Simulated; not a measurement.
Species: the bismuth ion Bi3+. Configuration: [Hg]. Method: Dirac Kohn-Sham, LDA (Slater exchange, Perdew-Wang correlation), spin-unpolarised, spherical densities, finite nucleus; Fermi nuclear charge, rms radius 5.5211 fm; computed with a radial shooting solver on a logarithmic mesh with Libxc functionals.

Radial electron density D(r) = 4 pi r^2 rho(r):

```
   r/bohr * D(r) (the largest magnitude, 153, reaches the edge; | marks zero)
0.0008192 |   *
 0.001101 |     *
 0.001493 |       *
 0.002023 |            *
  0.00272 |                 *
 0.003686 |                        *
 0.004996 |                                *
 0.006716 |                                      *
 0.009103 |                                           *
  0.01234 |                                           *
  0.01659 |                                        *
  0.02248 |                                      *
  0.03022 |                                            *
  0.04096 |                                                     *
  0.05551 |                                                      *
  0.07463 |                                              *
   0.1011 |                                              *
   0.1371 |                                                    *
   0.1843 |                                        *
   0.2498 |                             *
   0.3385 |                                   *
   0.4551 |                          *
   0.6168 |            *
   0.8359 |        *
    1.124 |     *
    1.523 |  *
    2.064 |*
    2.775 *
    3.761 *
    5.098 *
```

D(r) has 4 maxima, at r = 0.0106, 0.0488, 0.135, 0.344 bohr, and minima at 0.0209, 0.0862, 0.246 bohr, inside which lie 2.04, 10.98, 30.11 electrons.

Cost: the run behind this needed 0.18 s (wall time) on one thread (processor not recorded).
